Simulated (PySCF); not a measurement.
CH11NSi4

CH11NSi4 is a silylene (divalent Si1, bonded to 1 C + 1 N), neutral, singlet. The structure, one conformer, was relaxed in the gas phase by PBE0-D3(BJ)/def2-SVP. No frequency run checks that it is a minimum.

The strong deshielding of the divalent centre rests on a low-lying excitation, and density functionals tend to overstate it.

SMILES: [SiH3]C[Si]N([SiH3])[SiH3]

Coordinates in Å:
```
Si1     0.485    1.332   -0.876
C2      1.946    0.510    0.033
Si3     2.332   -1.235   -0.574
N4     -0.936    0.652   -0.086
Si5    -2.502    1.187   -0.728
Si6    -1.066   -0.478    1.272
H7      1.832    0.472    1.131
H8      2.834    1.127   -0.194
H9      2.265   -1.293   -2.068
H10     1.330   -2.202   -0.032
H11     3.697   -1.672   -0.149
H12    -3.375   -0.007   -0.948
H13    -3.190    2.093    0.241
H14    -2.273    1.898   -2.017
H15     0.110   -0.369    2.180
H16    -1.196   -1.886    0.793
H17    -2.300   -0.129    2.041
```

Shieldings: GIAO PBE0/pcSseg-1. Shifts are against computed references at the same level: C TMS (σ 184.4 ppm), H TMS (σ 31.27 ppm), Si TMS (σ 352.0 ppm). Core levels by delta-SCF with SCAN, pcX-2 on the ionised atom and pcseg-1 elsewhere, spin-free X2C (2p3/2 is the spin-free 2p value less a third of a first-order spin-orbit splitting); from the vacuum level, for chosen atoms.

Give the NMR and core-level values of the distinct atoms.


```tsv
atoms	bonded to	σ (ppm)	δ (ppm)	core level (eV)
Si1	1 C + 1 N	-34.8	386.8	2p3/2 106.53
C2	2 Si + 2 H	158.8	25.6	1s 289.54
Si3	1 C + 3 H	445.6	-93.6	2p3/2 106.62
N4	3 Si	124.0	-	1s 403.88
Si5	1 N + 3 H	390.8	-38.8	2p3/2 107.07
Si6	1 N + 3 H	416.2	-64.2	-
H7	1 C	29.74	1.53	-
H8	1 C	29.81	1.46	-
H9 H10 H11	1 Si	27.33	3.94	-
H12 H13 H14	1 Si	26.29	4.98	-
H15 H16 H17	1 Si	26.33	4.94	-
```

Values are those of this one static structure, with the three H of a rotating XH3 group averaged; atoms that internal rotation interchanges would show their mean in an NMR spectrum.

Which of Si1, Si3, Si5 holds its core electrons tightest, and by how much against the loosest?

Si5 (bonded to 1 N + 3 H), by 0.53 eV over Si1 (bonded to 1 C + 1 N).

By CAM-B3LYP/def2-SVPD (TDDFT singlets, Tamm-Dancoff triplets, ionisation by delta-SCF), where does absorption start, and what does vertical ionisation take?

The lowest singlet lies at 3.40 eV (f 0.021), the strongest of the first 6 at 5.85 eV (f 0.211), the lowest triplet at 2.03 eV; vertical ionisation takes 8.14 eV.

Run times: 3 timed runs behind this (inputs of 17 atoms) took 37 s to 2.2 min of wall time each, on one thread of Arm Neoverse V2. Of these: PBE0/pcSseg-1 NMR shielding, 37 s; TDDFT CAM-B3LYP/def2-SVPD, 2.2 min. Each time covers all that its run computed. The hosts were shared, so the times are rough.
